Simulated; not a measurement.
All-electron atom: Si IV in [He] 2s1.5 2p6 3s1 3p0.5 (fractional occupations, a model configuration).

Method: scalar-relativistic Kohn-Sham, r2SCAN, spin-polarised, spherical densities, finite nucleus; open shells are filled with parallel spins first; meta-GGA in the generalised Kohn-Sham scheme; Fermi nuclear charge, rms radius 3.1224 fm; computed with a radial shooting solver on a logarithmic mesh with Libxc functionals.

Energy parts (Ry):
| part | energy |
|---|---|
| total | -570.17613 |
| kinetic | 571.73918 |
| electron-nucleus | -1326.82330 |
| Hartree | 223.78260 |
| exchange-correlation | -38.87462 |

Orbitals (lengths in bohr, moments of r in powers of bohr; r(max) is where P^2 peaks; r(90%) holds 90 % of the orbital's charge):
orbital,occ.,eigenvalue (Ry),r(max),r(90%),<1/r>
1s up,1,-135.9356,0.07260,0.199,13.65
1s down,1,-135.8422,0.07263,0.199,13.64
2s up,1,-14.00443,0.4501,0.873,2.633
2s down,0.5,-13.82856,0.4512,0.877,2.622
2p up,3,-10.66519,0.3840,0.872,2.509
2p down,3,-10.49397,0.3840,0.874,2.507
3s up,1,-3.21248,1.586,2.62,0.7646
3p up,0.5,-2.50150,1.718,2.89,0.6907

The highest occupied level is 3p up at -34.035 eV. Summed over all electrons, <r^2> = 8.429 bohr^2, which gives a Langevin (diamagnetic) susceptibility term of -6.68 x 10^-6 cm^3/mol. The electron density at the nucleus is 1881 e/bohr^3 (large components only). Spin moment in Bohr magnetons: 2.

Timing: the calculation behind this took 0.17 s of wall time on one thread (processor not recorded).
